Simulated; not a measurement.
A set of 12 reactions (group exchange), with CCSD(T)/CBS values in kJ/mol:

```tsv
reaction	ΔE
`CBO[SiH2][SiH3]` + `C=C=C(C)F` → `C=C=C(F)BC` + `CO[SiH2][SiH3]`	172.9
`Cl[SiH2][SiH2][GeH3]` + `O[SiH3]` → `O[SiH2][GeH3]` + `[SiH3][SiH2]Cl`	14.1
`S[SiH2][SeH]` + `C=CCO` → `C=C([SeH])CO` + `[SiH3]S`	103.4
`C[CH2][In]([OH])[SH]` + `CNC(C)C` → `C[CH](C)[In]([OH])[SH]` + `CCNC`	10.0
`CBO[SiH2][SiH3]` + `BC#C` → `C#CBBC` + `O[SiH2][SiH3]`	148.7
`[F][Sn]([F])([F])[SeH]` + `C#CSC` → `CSC#C[SeH]` + `[F][SnH]([F])[F]`	113.7
`FB(F)c1ccccc1` + `C#C` → `C#CB(F)F` + `c1ccccc1`	-13.6
`BC[SiH](C)F` + `[CH3][GaH][F]` → `B[CH2][Ga]([CH3])[F]` + `C[SiH2]F`	-10.0
`BOC=C` + `C=C[SiH2]Cl` → `C=C[SiH](Cl)C=C` + `BO`	-73.3
`C[Si](O)(F)[SiH3]` + `BC(C)(C)F` → `B[Si](O)(F)[SiH3]` + `CC(C)(C)F`	51.5
`O[SiH2]O[SiH2]S` + `C[SiH](O)Cl` → `O[SiH2]C[SiH](O)Cl` + `O[SiH2]S`	105.8
`C=C(CC)CC` + CH₄ → `C=C(C)CC` + `CC`	7.6
```

Gas-phase electronic energies from the program, PBE0-D4/def2-TZVP geometries. CCSD(T)/CBS adds triple-zeta CCSD(T) − MP2 to the extrapolated MP2 energy (def2 sets, frozen cores). This one scheme is used for every species. Functionals use def2-TZVPP. B3LYP here is the variant with VWN-RPA as its local correlation; programs differ in this. def2 core potentials past Kr. For Ga, Ge, In, Se, Sn outer-core shells are correlated without core-valence functions, which leaves a few kJ/mol of doubt a bond. Scalar relativity is left out up to krypton. Each species was taken in one conformer, which may not be the lowest.

(1) Give the mean, mean absolute and largest difference (level minus CCSD(T)/CBS, kJ/mol) for: PBE-D4, PBE0-D4, B3LYP-D4, ωB97X-V, B2PLYP, PBE, MP2/def2-TZVPP, SCS-MP2/def2-TZVPP, CCSD/def2-TZVPP, CCSD(T)/def2-TZVPP, HF/def2-QZVPP, MP2/def2-QZVPP, SCS-MP2/def2-QZVPP, HF/CBS(def2). (Estimate.)

The largest T1 diagnostic in the set is 0.015, for `[F][SnH]([F])[F]` (customary mark 0.02).

CCSD(T)/CBS is a level of theory with its own doubt, and the functionals carry their triple-zeta basis error, so these figures describe this set and don't rank the functionals.

Results:

(1) Computed: 
| level | mean | mean absolute | largest |
| --- | --- | --- | --- |
| PBE-D4 | -4.5 | 6.9 | -16.4 |
| PBE0-D4 | -2.3 | 4.8 | -12.9 |
| B3LYP-D4 | -0.2 | 3.6 | -9.2 |
| ωB97X-V | -0.5 | 3.9 | -10.6 |
| B2PLYP | -0.8 | 4.1 | -10.6 |
| PBE | -5.4 | 8.3 | -18.8 |
| MP2/def2-TZVPP | -0.8 | 4.1 | -13.6 |
| SCS-MP2/def2-TZVPP | -0.9 | 3.6 | -14.1 |
| CCSD/def2-TZVPP | -0.7 | 2.7 | -11.3 |
| CCSD(T)/def2-TZVPP | -1.3 | 2.4 | -13.0 |
| HF/def2-QZVPP | 4.0 | 8.1 | 26.9 |
| MP2/def2-QZVPP | 0.1 | 3.1 | 5.8 |
| SCS-MP2/def2-QZVPP | 0.0 | 2.6 | -6.9 |
| HF/CBS(def2) | 4.0 | 8.1 | 27.2 |

Wall-clock times of runs on species here (4 to 18 atoms): PBE-D4/def2-TZVPP single point (47 runs), 0.3 to 12 s each on 2 to 4 threads, plus one NVIDIA H100 GPU for 6 of the runs; wB97X-V/def2-TZVPP single point (47 runs), 0.75 to 20 s each on 2 to 4 threads, plus one NVIDIA H100 GPU for 6 of the runs; CCSD(T)/def2-QZVPP single point (4 runs), 4.8 s to 4.8 min each on 2 threads; PBE0-D4/def2-TZVP vibrational analysis (35 runs), 1.7 s to 7.4 min each on 2 to 4 threads, plus one NVIDIA H100 GPU for one of the runs. They ran on various AMD EPYC, Arm Neoverse and Intel Xeon processors (where recorded). Some hosts and some GPUs were shared with other jobs. The program was a development build.
